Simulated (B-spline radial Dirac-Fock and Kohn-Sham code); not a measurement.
## EELS cross sections of the No N3 edge

System: atomic nobelium, configuration [Rn] 5f14 7s2. These are calculated numbers from a B-spline atomic structure program; the model is the first Born approximation with generalised oscillator strengths from a Dirac-Hartree-Slater potential (longitudinal and transverse terms; continuum final states only, so no white lines or fine structure). The edge is taken at 1448.2 eV (orbital energy of the model).

The run's input, task.json:

```json
{"items": [{
  "Z": 102,
  "q": 0,
  "cfg": [[1, 0, 2], [2, 0, 2], [2, 1, 6], [3, 0, 2], [3, 1, 6], [3, 2, 10], [4, 0, 2], [4, 1, 6], [4, 2, 10], [4, 3, 14], [5, 0, 2], [5, 1, 6], [5, 2, 10], [5, 3, 14], [6, 0, 2], [6, 1, 6], [7, 0, 2]],
  "A": 259,
  "rrms": 5.8989,
  "do": "eels",
  "beams": [[60, 20], [80, 10], [80, 50], [80, 100], [100, 5], [100, 10], [120, 5], [200, 5], [200, 20], [300, 5], [300, 10], [300, 20], [300, 50], [300, 100]]
}]}
```

Launch: `python xray2_run.py task.json out`

Generalised oscillator strength df/dE of the whole subshell in 10⁻³ per eV, against momentum transfer:

```
q (1/a₀)  1 eV above  15 eV above  100 eV above  150 eV above
  0.0400        1.81         1.14          1.05          1.01
  0.0695        1.81         1.14          1.05          1.01
   0.121        1.81         1.14          1.05          1.01
   0.210        1.81         1.14          1.05          1.01
   0.365        1.80         1.14          1.05          1.01
   0.634        1.77         1.14          1.05          1.02
    1.10        1.70         1.13          1.07          1.03
    1.91        1.50         1.11          1.10          1.08
    3.33        1.09         1.03          1.17          1.22
    5.78       0.708        0.797          1.10          1.39
    10.0       0.446        0.346         0.540         0.828
    17.5      0.0593       0.0536        0.0771         0.107
    30.3    0.000915      0.00174       0.00269       0.00286
```

As q goes to zero the values tend to the optical oscillator strength. At 150 eV above the edge the largest value on this grid is at q = 5.78 per a₀; a free electron at rest would take up the loss of 1598 eV at q = 10.8 per a₀, where the Bethe ridge forms once the loss is well above the edge energy.
